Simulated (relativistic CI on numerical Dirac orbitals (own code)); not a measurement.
**Level scheme of Bh12+**

Computed by Dirac-Coulomb-Breit CI, orbitals from a KLI potential per configuration, model QED (radiative potential, 1s self-energy scaled to tabulated hydrogen-like ionisation energies), unscaled Slater integrals (own radial code, finite nucleus).

Configuration list (outside the closed core [Xe] 4f14 5d10): 5f⁹6s²6p⁶, 5f¹¹6s²6p⁴, 5f¹⁰6s²6p⁵, 5f¹¹6p⁶, 5f¹¹6s6p⁵, 5f¹⁰6s6p⁶, 5f¹⁰6s²6p⁴7s, 5f⁸6s²6p⁶7s, 5f¹⁰6s6p⁵7s, 5f¹⁰6p⁶7s, 5f⁹6s6p⁶7s, 5f⁷6s²6p⁶7s². Levels of other configurations are missing.

| No. | Configuration | Term | J | E (cm⁻¹) | % | Landé g | jj configuration (%) |
| --- | --- | --- | --- | --- | --- | --- | --- |
| 1 | 5f¹¹6s²6p⁴ | ⁶K° | 19/2 | 0.0 | 62 | 1.217 | 5f7/2^5 6p3/2^2 (91) |
| 2 | 5f¹¹6s²6p⁴ | ⁴K° | 17/2 | 9169.8 | 46 | 1.212 | 5f7/2^5 6p3/2^2 (86) |
| 3 | 5f¹¹6s²6p⁴ | ⁴I° | 15/2 | 13113.8 | 51 | 1.193 | 5f7/2^5 6p3/2^2 (89) |
| 4 | 5f¹¹6s²6p⁴ | ⁴H° | 13/2 | 14472.4 | 45 | 1.189 | 5f7/2^5 6p3/2^2 (95) |
| 5 | 5f¹¹6s²6p⁴ | ⁴G° | 11/2 | 19456.2 | 28 | 1.153 | 5f7/2^5 6p3/2^2 (90) |
| 6 | 5f¹¹6s²6p⁴ | ²F° | 7/2 | 22767.1 | 27 | 1.133 | 5f7/2^5 6p3/2^2 (96) |
| 7 | 5f¹¹6s²6p⁴ | ⁴I° | 15/2 | 22824.5 | 45 | 1.207 | 5f7/2^5 6p3/2^2 (95) |
| 8 | 5f¹¹6s²6p⁴ | ⁴H° | 13/2 | 22913.7 | 42 | 1.203 | 5f7/2^5 6p3/2^2 (91) |
| 9 | 5f¹¹6s²6p⁴ | ⁴F° | 9/2 | 25854.5 | 29 | 1.171 | 5f7/2^5 6p3/2^2 (93) |
| 10 | 5f¹¹6s²6p⁴ | ⁴G° | 11/2 | 26293.6 | 38 | 1.212 | 5f7/2^5 6p3/2^2 (88) |
| 11 | 5f¹¹6s²6p⁴ | ⁴H° | 13/2 | 29155.1 | 34 | 1.183 | 5f7/2^5 6p3/2^2 (78) |
| 12 | 5f¹¹6s²6p⁴ | ²D° | 5/2 | 30997.7 | 24 | 1.262 | 5f7/2^5 6p3/2^2 (96) |
| 13 | 5f¹¹6s²6p⁴ | ²P° | 1/2 | 33021.2 | 38 | 1.415 | 5f7/2^5 6p3/2^2 (97) |
| 14 | 5f¹¹6s²6p⁴ | ⁴F° | 9/2 | 34041.1 | 29 | 1.173 | 5f7/2^5 6p3/2^2 (90) |
| 15 | 5f¹¹6s²6p⁴ | ⁴D° | 7/2 | 36304.9 | 29 | 1.279 | 5f7/2^5 6p3/2^2 (87) |
| 16 | 5f¹¹6s²6p⁴ | ⁴G° | 11/2 | 36690.7 | 25 | 1.182 | 5f7/2^5 6p3/2^2 (74) |
| 17 | 5f¹¹6s²6p⁴ | ⁴I° | 15/2 | 37489.5 | 54 | 1.160 | 5f7/2^5 6p3/2^2 (49) |
| 18 | 5f¹¹6s²6p⁴ | ²F° | 7/2 | 38231.8 | 24 | 1.079 | 5f7/2^5 6p3/2^2 (80) |
| 19 | 5f¹¹6s²6p⁴ | ²D° | 5/2 | 38250.4 | 23 | 1.056 | 5f7/2^5 6p3/2^2 (90) |
| 20 | 5f¹¹6s²6p⁴ | ⁶K° | 17/2 | 38505.4 | 40 | 1.152 | 5f5/2^5 5f7/2^6 6p3/2^2 (94) |
| 21 | 5f¹¹6s²6p⁴ | ⁴D° | 3/2 | 38795.7 | 23 | 1.204 | 5f7/2^5 6p3/2^2 (91) |
| 22 | 5f¹¹6s²6p⁴ | ⁶I° | 15/2 | 42432.1 | 32 | 1.150 | 5f5/2^5 5f7/2^6 6p3/2^2 (68) |
| 23 | 5f¹¹6s²6p⁴ | ⁴I° | 13/2 | 44505.5 | 24 | 1.143 | 5f5/2^5 5f7/2^6 6p3/2^2 (84) |
| 24 | 5f¹¹6s²6p⁴ | ²H° | 11/2 | 45751.5 | 27 | 1.114 | 5f7/2^5 6p3/2^2 (49) |
| 25 | 5f¹¹6s²6p⁴ | ⁴F° | 9/2 | 46087.2 | 27 | 1.172 | 5f7/2^5 6p3/2^2 (75) |
| 26 | 5f¹¹6s²6p⁴ | ²F° | 7/2 | 47087.2 | 24 | 1.269 | 5f7/2^5 6p3/2^2 (71) |
| 27 | 5f¹¹6s²6p⁴ | ²D° | 5/2 | 47959.4 | 23 | 1.304 | 5f7/2^5 6p3/2^2 (78) |
| 28 | 5f¹¹6s²6p⁴ | ⁴H° | 9/2 | 47994.2 | 26 | 1.103 | 5f5/2^5 5f7/2^6 6p3/2^2 (73) |
| 29 | 5f¹¹6s²6p⁴ | ⁴F° | 9/2 | 49453.2 | 30 | 1.149 | 5f7/2^5 6p3/2^2 (53) |
| 30 | 5f¹¹6s²6p⁴ | ⁴G° | 11/2 | 50183.0 | 21 | 1.171 | 5f5/2^5 5f7/2^6 6p3/2^2 (66) |
| 31 | 5f¹¹6s²6p⁴ | ²D° | 3/2 | 51993.6 | 20 | 1.254 | 5f7/2^5 6p3/2^2 (80) |
| 32 | 5f¹¹6s²6p⁴ | ⁴F° | 9/2 | 54281.3 | 21 | 1.149 | 5f5/2^5 5f7/2^6 6p3/2^2 (86) |
| 33 | 5f¹¹6s²6p⁴ | ⁴D° | 7/2 | 54959.7 | 20 | 1.091 | 5f5/2^5 5f7/2^6 6p3/2^2 (91) |
| 34 | 5f¹¹6s²6p⁴ | ²P° | 1/2 | 56025.7 | 33 | 1.343 | 5f7/2^5 6p3/2^2 (73) |
| 35 | 5f¹¹6s²6p⁴ | ²I° | 13/2 | 56091.3 | 20 | 1.117 | 5f5/2^5 5f7/2^6 6p3/2^2 (94) |
| 36 | 5f¹¹6s²6p⁴ | ²P° | 3/2 | 56493.8 | 30 | 1.337 | 5f7/2^5 6p3/2^2 (62) |
| 37 | 5f¹¹6s²6p⁴ | ⁶H° | 13/2 | 56549.6 | 25 | 1.189 | 5f5/2^5 5f7/2^6 6p3/2^2 (91) |
| 38 | 5f¹¹6s²6p⁴ | ⁴G° | 11/2 | 57378.6 | 24 | 1.119 | 5f5/2^5 5f7/2^6 6p3/2^2 (65) |
| 39 | 5f¹¹6s²6p⁴ | ²G° | 9/2 | 58042.4 | 25 | 1.193 | 5f7/2^5 6p3/2^2 (55) |
| 40 | 5f¹¹6s²6p⁴ | ⁴G° | 5/2 | 58217.0 | 18 | 0.982 | 5f5/2^5 5f7/2^6 6p3/2^2 (77) |
| 41 | 5f¹¹6s²6p⁴ | ⁴I° | 15/2 | 58978.2 | 31 | 1.179 | 5f5/2^5 5f7/2^6 6p3/2^2 (79) |
| 42 | 5f¹¹6s²6p⁴ | ⁶G° | 11/2 | 59184.9 | 27 | 1.190 | 5f5/2^5 5f7/2^6 6p3/2^2 (82) |
| 43 | 5f¹¹6s²6p⁴ | ²D° | 5/2 | 59281.6 | 22 | 1.033 | 5f7/2^5 6p3/2^2 (47) |
| 44 | 5f¹¹6s²6p⁴ | ⁶P° | 7/2 | 59922.6 | 23 | 1.308 | 5f5/2^5 5f7/2^6 6p3/2^2 (82) |
| 45 | 5f¹¹6s²6p⁴ | ⁴G° | 9/2 | 60761.1 | 21 | 1.106 | 5f5/2^5 5f7/2^6 6p3/2^2 (69) |

Energies count from the lowest computed level; ° marks odd parity. Filled j subshells are mostly left out of the jj labels.

The mean weight of the leading LS term, summed over parents, in these 45 levels is 30 %, and that of the leading jj configuration (from the same eigenvectors) 80 %, so jj coupling describes them better and the LS labels are nominal.

At this charge energies of transitions that change n are usually good to better than 1 %, and those within a shell (Δn = 0) to a few per cent. Terms inside the open d or f shell come out 10 to 20 % too wide with unscaled integrals. Levels and lines within the n = 5 or 6 shells can be off by up to 10 % or somewhat more, and those that change n by about 2 %, since core polarisation is missing. The computed lowest level isn't the tabulated ground level, which NIST ASD gives as 5f9 6H°15/2.

LS names give the leading component of a level, which can be under half, so a name can repeat, a term be missing and a line seem to break the LS rules.

Time and hardware: the run behind this took 15 s (wall time) on one thread (processor not recorded).
